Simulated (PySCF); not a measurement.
**Trend along the halogens: MNa cations**

CCSD(T) with double-zeta basis sets in PySCF, for the lowest determinant that a PBE0 search found; no spin–orbit coupling. De refers to high-spin ground-configuration atoms (the charge goes to the atom of lower measured ionisation energy or higher electron affinity, which is not always the lowest computed limit).

| M | basis | reference, frozen orbitals | charged atom | state (unpaired electrons) | Re (Å) | ωe (cm⁻¹) | De (eV) |
| --- | --- | --- | --- | --- | --- | --- | --- |
| F | def2-SVP | UHF, 2 | Na+ | doublet (π ↑) | 2.470 | 150 | 0.24 |
| Cl | def2-SVP | UHF, 6 | Na+ | doublet (π ↑) | 2.844 | 154 | 0.41 |
| Br | def2-SVP | UHF, 10 | Na+ | doublet (π ↑) | 3.007 | 132 | 0.40 |
| I | def2-SVP | UHF, 5 | Na+ | doublet (π ↑) | 3.217 | 124 | 0.42 |
| At | def2-SVP | UHF, 5 | Na+ | doublet (π ↑) | 3.288 | 121 | n/a |

The shortest bond is that of NaF⁺ (2.470 Å), the longest that of NaAt⁺ (3.288 Å).

Down a group the atoms grow and get heavier, so bonds lengthen and wavenumbers fall; the exceptions here are the higher wavenumber at Cl.

Correlated steps freeze the inner cores (2 to 10 orbitals); shallow outer-core shells are correlated. Weak bonds: NaBr⁺, NaCl⁺, NaF⁺, NaI⁺. Basis-set superposition, not corrected here, can be much of De in a small basis, most of all at correlated wavefunction levels. Spin–orbit coupling is left out, which matters for elements this heavy, above all for dissociation energies. For an ion De counts to the pair picked by the measured ionisation energies or electron affinities, which need not be the lowest pair at this level. States were picked by a PBE0 search and need not be the measured ground states.
